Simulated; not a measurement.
Consider the formal exchange of groups at a C–B bond: `OBCO` + `S[SiH2]Cl` → `OC[SiH](S)Cl` + `BO`.

Isolated molecules relaxed with PBE0-D4/def2-TZVP; ΔE leaves out vibrations. CCSD(T)/CBS is the MP2 limit (def2-TZVPP, def2-QZVPP) plus CCSD(T) − MP2 in def2-TZVPP, frozen cores. This one scheme is used for every species. DFT in def2-TZVPP. B3LYP here is the variant with VWN-RPA as its local correlation; programs differ in this. One conformer a species, not always the lowest.

Question: Is it downhill or uphill in electronic energy at CCSD(T)/CBS, and by how much? (Estimate.)

Answer: The calculation gave: Uphill: ΔE = +0.14 eV.

Question: What do these levels give: PBE-D4, r2SCAN-D4, B3LYP-D4, B2PLYP, PBE, r2SCAN, B3LYP, MP2/def2-TZVPP, CCSD/def2-TZVPP, CCSD(T)/def2-TZVPP, HF/def2-QZVPP, SCS-MP2/def2-QZVPP? (An estimate is asked.)

Answer: Computed: PBE-D4 0.16, r2SCAN-D4 0.18, B3LYP-D4 0.13, B2PLYP 0.17, PBE 0.21, r2SCAN 0.19, B3LYP 0.21, MP2/def2-TZVPP 0.10, CCSD/def2-TZVPP 0.16, CCSD(T)/def2-TZVPP 0.14, HF/def2-QZVPP 0.22, SCS-MP2/def2-QZVPP 0.12 eV.

Largest T1 diagnostic among the species: 0.014.

In def2-TZVPP, CCSD(T) changes the Hartree–Fock value by −0.08 eV (the triples alone add −0.02 eV) and MP2 changes it by −0.11 eV. The D4 term adds −0.08 eV with B3LYP and −0.05 eV with PBE0; it sums over pairs of atoms, weighted by their polarisabilities, and B3LYP, whose exchange is more repulsive, gets the larger term.

Wall-clock times of runs on species here (5 to 10 atoms): PBE-D4/def2-TZVPP single point (4 runs), 0.75 to 2.9 s each on 2 to 4 threads; PBE0-D4/def2-TZVP vibrational analysis (3 runs), 13 to 75 s each on 2 threads. They ran on Arm Neoverse V1 or Arm Neoverse V2 (where recorded). Some hosts were shared with other jobs. The program was a development build.
